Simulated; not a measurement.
Two structures of C2H11NSi, singlet, reached by relaxing down either side of one saddle point (PBE0-D4/def2-TZVP). Energies are electronic, without zero-point energy. Program: an electronic-structure code. Basis: def2-TZVPP and def2-QZVPP. Cores are frozen in the correlated methods. Extrapolation: Hartree–Fock as exp(−7.88 √X), correlation as X^−2.97. First:

Si1  (0.084, -0.883, -1.334)
N2  (0.448, -1.784, 0.094)
H3  (0.372, -1.604, -2.614)
H4  (-1.381, -0.624, -1.301)
C5  (1.067, 0.700, -1.328)
H6  (-0.606, 0.214, 1.704)
C7  (-1.130, 1.133, 1.966)
H8  (1.407, -2.023, 0.293)
H9  (-0.161, -2.543, 0.357)
H10  (0.831, 1.303, -0.449)
H11  (0.850, 1.290, -2.223)
H12  (2.141, 0.493, -1.323)
H13  (-1.841, 0.936, 2.768)
H14  (-0.413, 1.885, 2.297)
H15  (-1.668, 1.505, 1.093)
(Å)

Second:

| atom | x (Å) | y (Å) | z (Å) |
| --- | --- | --- | --- |
| Si1 | -0.8044 | 0.3071 | -0.9708 |
| N2 | 1.1396 | -1.6415 | 1.3627 |
| H3 | -0.8590 | -1.1846 | -1.0515 |
| H4 | -1.7011 | 0.8155 | -2.0512 |
| C5 | 0.9457 | 0.8895 | -1.2734 |
| H6 | 0.8348 | -1.9799 | 2.2672 |
| C7 | -1.4379 | 0.8701 | 0.6951 |
| H8 | 2.0874 | -1.9710 | 1.2262 |
| H9 | 0.5626 | -2.0958 | 0.6646 |
| H10 | 1.5943 | 0.5144 | -0.4783 |
| H11 | 0.9964 | 1.9814 | -1.2735 |
| H12 | 1.3257 | 0.5343 | -2.2340 |
| H13 | -2.4497 | 0.5040 | 0.8836 |
| H14 | -0.7765 | 0.4950 | 1.4796 |
| H15 | -1.4577 | 1.9614 | 0.7538 |

(1) Which bonds change from the first to the second?

(2) Give the saddle point's structure and its height above each. (An estimate is asked for; the value comes from the calculation.)

T1 diagnostic: at most 0.010.

Answers

(1) CH₇NSi ([CH3][SiH2][NH2]) + CH₄ → C₂H₈Si (C[SiH2]C) + NH₃; bonds formed: Si1–C7, N2–H6; bonds broken: Si1–N2, H6–C7.

(2) Computed: 66.21 kcal/mol above the first and 54.86 kcal/mol above the second (CCSD(T) at an estimated basis limit (MP2 extrapolated from triple and quadruple zeta, plus CCSD(T) − MP2 in triple zeta)).
Si1  (-0.228, -0.449, -0.790)
N2  (0.300, -1.535, 0.653)
H3  (0.150, -1.490, -1.834)
H4  (-1.681, -0.340, -1.080)
C5  (0.993, 0.923, -1.152)
H6  (-0.091, -0.593, 1.194)
C7  (-0.902, 0.767, 1.138)
H8  (1.283, -1.785, 0.685)
H9  (-0.268, -2.362, 0.798)
H10  (1.713, 1.008, -0.333)
H11  (0.483, 1.886, -1.220)
H12  (1.539, 0.738, -2.079)
H13  (-1.843, 0.430, 1.592)
H14  (-0.285, 1.198, 1.941)
H15  (-1.163, 1.606, 0.486)
(Å)

Labels in which every atom is bracketed show which atoms are joined, not bond orders.

For scale, one of the runs: CCSD(T)/def2-TZVPP, 289 basis functions, launched by `dft run in.yaml --threads 8 --pin off --events-out ev --progress --plain --max-ram 19148MiB`. The run took 59 s on 8 CPU threads of a Oxide Virtual Turin-like (shared host), with 9 GiB of host memory at its peak.
